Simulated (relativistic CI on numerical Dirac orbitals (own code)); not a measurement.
# Forbidden transitions in Cf⁶⁴⁺

Calculated at this level of theory: Dirac-Coulomb-Breit CI, orbitals from a KLI potential per configuration, model QED (radiative potential, 1s self-energy scaled to tabulated hydrogen-like ionisation energies), unscaled Slater integrals (own radial code, finite nucleus).

CI space (outside the closed core [Ar] 3d10): 4s2.4p4, 4s2.4p3.4d, 4s.4p5, 4p6, 4s2.4p3.4f, 4s.4p4.4d, 4s.4p4.4f, 4s2.4p2.4d.4f, 4s.4p3.4d2, 4p5.4d, 4p5.4f, 4s.4p3.4f2, 4p4.4d.4f, 4s2.4p3.5s, 4s2.4p2.4f.5s, 4s2.4p3.5p, 4s.4p3.4d.5s, 4p5.5s, 4s2.4p3.5d, 4s.4p4.5s, 4s2.4p3.5f, 4s2.4p3.5g, 4s.4p4.5p, 4p4.4f.5s, 4s.4p4.5d, 4s2.4p3.6s, 4s.4p4.5f, 4s2.4p2.4d2, 4s2.4p.4d3, 4s2.4p.4d2.4f, 4s.4p2.4d3, 4s.4p2.4d2.4f, 4s2.4p.4d2.5s, 4s2.4p2.4f2, 4s2.4p.4d.4f2, 4s2.4p.4f3, 4s.4p2.4d.4f2, 4s.4p2.4f3, 4s2.4p.4f2.5s, 4s2.4p2.5s2, 4s2.4p.4d.5s2, 4s2.4p.4f.5s2, 4s.4p2.4d.5s2, 4s.4p2.4f.5s2. Double excitations out of closed p, d and f shells are left out; levels of such configurations are missing from the list, as are those of other unlisted configurations, and high levels can miss mixing partners. These lack a partner that the ground configuration has and come out too high: 4s2.4p3.5p, 4s2.4p3.5d, 4s.4p4.5s, 4s2.4p3.5f, 4s2.4p3.5g.

```
λ vac (Å)                  Lower                   Upper  Type   A (s⁻¹)  E lower (eV)  E upper (eV)
   14.661   4s2.4p3.4d 3F°_4 [7]  4s.4p3.4d2 3H°_6 [198]    E2  1.47e+09        330.56       1176.25
   27.510   4s2.4p3.4d 3F°_4 [7]   4s2.4p3.4d 1F°_3 [49]    M1  3.08e+08        330.56        781.25
   28.299       4s2.4p4 3P_2 [1]       4s2.4p4 1D_2 [12]    E2  1.02e+08          0.00        438.12
   28.299       4s2.4p4 3P_2 [1]       4s2.4p4 1D_2 [12]    M1  3.55e+08          0.00        438.12
   28.442   4s2.4p3.4d 3D°_2 [3]   4s2.4p3.4d 3G°_4 [33]    E2  2.96e+07        241.97        677.89
   28.593   4s2.4p3.4d 3F°_4 [7]   4s2.4p3.4d 3G°_5 [45]    E2  6.21e+07        330.56        764.17
   28.593   4s2.4p3.4d 3F°_4 [7]   4s2.4p3.4d 3G°_5 [45]    M1  1.15e+08        330.56        764.17
   28.710       4s2.4p4 3P_2 [1]       4s2.4p4 3P_1 [11]    E2  7.08e+07          0.00        431.85
   28.710       4s2.4p4 3P_2 [1]       4s2.4p4 3P_1 [11]    M1  5.86e+08          0.00        431.85
   28.745   4s2.4p3.4d 3F°_4 [7]   4s2.4p3.4d 3F°_4 [44]    E2  4.10e+07        330.56        761.89
   28.745   4s2.4p3.4d 3F°_4 [7]   4s2.4p3.4d 3F°_4 [44]    M1  8.24e+07        330.56        761.89
   28.861   4s2.4p3.4d 3F°_3 [6]   4s2.4p3.4d 3G°_4 [33]    E2  6.67e+07        248.30        677.89
   28.861   4s2.4p3.4d 3F°_3 [6]   4s2.4p3.4d 3G°_4 [33]    M1  1.12e+08        248.30        677.89
   29.202       4s2.4p4 1S_0 [2]       4s2.4p4 1D_2 [12]    E2  2.55e+07         13.55        438.12
   29.227   4s2.4p3.4d 3D°_2 [8]   4s2.4p3.4d 3F°_4 [44]    E2  4.11e+07        337.68        761.89
   29.335   4s2.4p3.4d 3F°_4 [7]   4s2.4p3.4d 5D°_4 [43]    E2  1.87e+07        330.56        753.22
   29.335   4s2.4p3.4d 3F°_4 [7]   4s2.4p3.4d 5D°_4 [43]    M1  4.52e+08        330.56        753.22
   29.376  4s2.4p3.4d 3D°_1 [10]   4s2.4p3.4d 1F°_3 [49]    E2  3.45e+07        359.19        781.25
   29.640       4s2.4p4 1S_0 [2]       4s2.4p4 3P_1 [11]    M1  2.18e+08         13.55        431.85
   30.164   4s2.4p3.4d 3D°_3 [9]   4s2.4p3.4d 3G°_5 [45]    E2  2.59e+07        353.14        764.17
   30.333   4s2.4p3.4d 3D°_3 [9]   4s2.4p3.4d 3F°_4 [44]    M1  4.67e+07        353.14        761.89
   30.990   4s2.4p3.4d 3D°_3 [9]   4s2.4p3.4d 5D°_4 [43]    M1  2.01e+08        353.14        753.22
   37.507       4s2.4p4 3P_2 [1]    4s2.4p3.4d 3F°_4 [7]    M2  7.05e+04          0.00        330.56
   50.278       4s2.4p4 3P_2 [1]    4s2.4p3.4d 3P°_0 [4]    M2  8.35e-01          0.00        246.60
   150.73   4s2.4p3.4d 3F°_3 [6]    4s2.4p3.4d 3F°_4 [7]    M1  3.29e+06        248.30        330.56
   915.20       4s2.4p4 3P_2 [1]        4s2.4p4 1S_0 [2]    E2  1.10e+01          0.00         13.55
   2678.3   4s2.4p3.4d 3D°_2 [3]    4s2.4p3.4d 3P°_0 [4]    E2  4.46e-02        241.97        246.60
```

Terms are leading LS components. Brackets give the number of a level in order of energy, since labels repeat. The list gives strong lines, with weight on those to low levels, among the lowest 400 of 11239 levels, so that lines to higher ones, which can be the strongest, are missing. Levels whose partners in the same complex of configurations lie outside the list can be far off, and so can their lines. Rates are taken at the computed energies, electric ones in the length gauge.

At this charge energies of transitions that change n are usually good to better than 1 %, and those within a shell (Δn = 0) to a few per cent.

LS names give the leading component of a level, which can be under half, so a name can repeat, a term be missing and a line seem to break the LS rules.

The run behind this took 22 s (wall time) on one thread of Arm Neoverse V2. The host was shared with other jobs.
